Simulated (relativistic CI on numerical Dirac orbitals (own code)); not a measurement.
# Energy levels of U LXV

Calculated at this level of theory: Dirac-Coulomb-Breit CI, separate exchange-only KLI orbitals for each configuration, model QED, unscaled Slater integrals (own radial code, finite nucleus).

Configurations in the expansion (outside the closed core [Ne]): 3s²3p⁶3d¹⁰, 3s²3p⁶3d⁹4s, 3s²3p⁶3d⁹4p, 3s²3p⁶3d⁹4d, 3s²3p⁵3d¹⁰4s, 3s²3p⁶3d⁹4f, 3s²3p⁵3d¹⁰4p, 3s²3p⁶3d⁸4s², 3s²3p⁵3d¹⁰4d, 3s²3p⁶3d⁸4s4p, 3s3p⁶3d¹⁰4s, 3s²3p⁶3d⁹5s, 3s²3p⁵3d¹⁰4f, 3s²3p⁶3d⁸4s4d, 3s²3p⁶3d⁸4p², 3s²3p⁶3d⁹5p. Levels of other configurations are missing.

```tsv
No.	Configuration	Term	J	E (eV)	%	Landé g
1	3s²3p⁶3d¹⁰	¹S	0	0.00	100	
2	3s²3p⁶3d⁹4s	³D	3	2690.05	100	1.316
3	3s²3p⁶3d⁹4s	¹D	2	2692.75	59	1.049
4	3s²3p⁶3d⁹4p	³P°	2	2834.60	50	1.278
5	3s²3p⁶3d⁹4p	³F°	3	2835.86	45	1.092
6	3s²3p⁶3d⁹4s	³D	1	2879.25	100	0.477
7	3s²3p⁶3d⁹4s	³D	2	2880.81	59	1.080
8	3s²3p⁶3d⁹4p	³F°	2	3023.35	76	0.746
9	3s²3p⁶3d⁹4p	³D°	1	3028.49	50	0.821
10	3s²3p⁶3d⁹4p	³F°	4	3162.04	100	1.235
11	3s²3p⁶3d⁹4p	¹D°	2	3164.44	48	1.190
12	3s²3p⁶3d⁹4p	¹P°	1	3166.05	60	1.092
13	3s²3p⁶3d⁹4p	³D°	3	3169.17	71	1.225
14	3s²3p⁶3d⁹4p	³P°	0	3347.23	100	
15	3s²3p⁶3d⁹4p	³P°	1	3352.39	49	1.025
16	3s²3p⁶3d⁹4p	³F°	3	3353.17	53	1.052
17	3s²3p⁶3d⁹4p	³D°	2	3356.28	53	1.056
18	3s²3p⁶3d⁹4d	³P	1	3363.09	47	1.541
19	3s²3p⁶3d⁹4d	³G	4	3369.87	51	1.032
20	3s²3p⁶3d⁹4d	³D	2	3371.88	50	1.169
21	3s²3p⁶3d⁹4d	³F	3	3375.42	49	1.072
22	3s²3p⁵3d¹⁰4s	³P°	2	3401.60	98	1.478
23	3s²3p⁵3d¹⁰4s	¹P°	1	3406.23	65	1.148
24	3s²3p⁶3d⁹4d	¹P	1	3433.24	57	1.150
25	3s²3p⁶3d⁹4d	³G	5	3435.50	100	1.187
26	3s²3p⁶3d⁹4d	³D	3	3441.29	61	1.183
27	3s²3p⁶3d⁹4d	¹D	2	3443.07	48	1.175
28	3s²3p⁶3d⁹4d	³F	4	3443.84	81	1.188
29	3s²3p⁶3d⁹4d	³P	0	3475.21	74	
30	3s²3p⁵3d¹⁰4p	³P	1	3545.02	43	1.412
31	3s²3p⁵3d¹⁰4p	³D	2	3546.22	48	1.126
32	3s²3p⁶3d⁹4d	³G	3	3558.08	83	0.783
33	3s²3p⁶3d⁹4d	³D	1	3559.55	48	0.879
34	3s²3p⁶3d⁹4d	³F	2	3567.36	62	0.808
35	3s²3p⁶3d⁹4d	¹S	0	3611.26	73	
36	3s²3p⁶3d⁹4d	³P	1	3623.12	51	1.458
37	3s²3p⁶3d⁹4d	³G	4	3626.85	49	1.038
38	3s²3p⁶3d⁹4d	³D	2	3629.69	50	1.148
39	3s²3p⁶3d⁹4d	³F	3	3632.11	51	1.073
40	3s²3p⁶3d⁹4f	³P°	0	3640.87	100	
41	3s²3p⁶3d⁹4f	³P°	1	3645.83	69	1.174
42	3s²3p⁶3d⁹4f	³H°	5	3650.33	52	1.012
43	3s²3p⁶3d⁹4f	³D°	2	3652.83	55	1.072
44	3s²3p⁶3d⁹4f	³F°	3	3656.97	55	1.050
45	3s²3p⁶3d⁹4f	³G°	4	3658.08	51	1.019
```

Energies count from the lowest computed level; ° marks odd parity.

The mean weight of the leading LS term, summed over parents, in these 45 levels is 64 %, and that of the leading jj configuration (from the same eigenvectors) 98 %, so the LS labels are nominal.

At this charge energies of transitions that change n are usually good to better than 1 %, and those within a shell (Δn = 0) to a few per cent.

LS names give the leading component of a level, which can be under half, so a name can repeat, a term be missing and a line seem to break the LS rules.

Cost: the calculation behind this took 2.2 s (wall time) on one thread (processor not recorded).
